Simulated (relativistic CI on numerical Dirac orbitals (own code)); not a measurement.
## Md⁸⁷⁺: q coefficients and field-shift factors

Method of calculation: Dirac-Coulomb-Breit CI, orbitals from a KLI potential per configuration, derivatives by finite differences, unscaled Slater integrals, QED left out (own radial code, finite nucleus).

CI space (outside the closed core [Ne]): 3s2 3p2, 3s2 3p 3d, 3s 3p3, 3s2 3d2, 3p4, 3s 3p2 3d, 3p2 3d2, 3s 3p 3d2. Levels of other configurations are missing.

With x = (α/α₀)² − 1 an excitation energy changes as ω = ω₀ + qx; K = 2q/ω₀ is the relative enhancement. Terms are leading LS components, so labels can repeat. The field-shift factor is F = δν/δ⟨r²⟩ for the transition from the lowest level.

Lowest level 3s2 3p2 3P_0.

| Level | ω₀ (cm⁻¹) | q (cm⁻¹) | K | F (GHz/fm²) |
| --- | --- | --- | --- | --- |
| 3s2 3p2 3P_1 | 13548627 | 2.101e+07 | 3.1 | -18100 |
| 3s2 3p2 1D_2 | 13648954 | 2.098e+07 | 3.07 | -18200 |
| 3s 3p3 3P°_2 | 15988435 | 2.194e+07 | 2.74 | -113000 |
| 3s2 3p 3d 3F°_2 | 16217136 | 2.126e+07 | 2.62 | -22500 |
| 3s 3p3 1P°_1 | 16225228 | 2.171e+07 | 2.68 | -80700 |
| 3s2 3p 3d 3D°_1 | 16905054 | 2.168e+07 | 2.56 | -55400 |
| 3s 3p2 3d 3D_1 | 18710686 | 2.224e+07 | 2.38 | -118000 |
| 3s 3p2 3d 3D_2 | 18807263 | 2.226e+07 | 2.37 | -118000 |
| 3s2 3p 3d 3P°_2 | 19197755 | 2.417e+07 | 2.52 | -18200 |
| 3s2 3p 3d 3F°_3 | 19229761 | 2.418e+07 | 2.52 | -17400 |
| 3s 3p2 3d 3D_3 | 21642385 | 2.516e+07 | 2.32 | -117000 |
| 3s 3p2 3d 3D_2 | 21823189 | 2.522e+07 | 2.31 | -118000 |
| 3s2 3p2 3P_2 | 27307515 | 4.21e+07 | 3.08 | -37300 |
| 3s2 3p2 1S_0 | 27552804 | 4.212e+07 | 3.06 | -37300 |
| 3s 3p3 3D°_2 | 29387386 | 4.292e+07 | 2.92 | -129000 |
| 3s 3p3 3D°_3 | 29638751 | 4.295e+07 | 2.9 | -130000 |
| 3s 3p3 3P°_0 | 29712409 | 4.28e+07 | 2.88 | -110000 |
| 3s 3p3 1D°_2 | 29857649 | 4.268e+07 | 2.86 | -88900 |
| 3s2 3p 3d 3P°_1 | 29909086 | 4.274e+07 | 2.86 | -96600 |
| 3s 3p3 3P°_1 | 30113450 | 4.304e+07 | 2.86 | -135000 |
| 3s2 3p 3d 3F°_3 | 30258718 | 4.241e+07 | 2.8 | -41300 |
| 3s2 3p 3d 3P°_0 | 30413296 | 4.263e+07 | 2.8 | -62300 |
| 3s2 3p 3d 3P°_1 | 30427765 | 4.272e+07 | 2.81 | -76500 |

At this charge energies of transitions that change n are usually good to better than 1 %, and those within a shell (Δn = 0) to a few per cent.
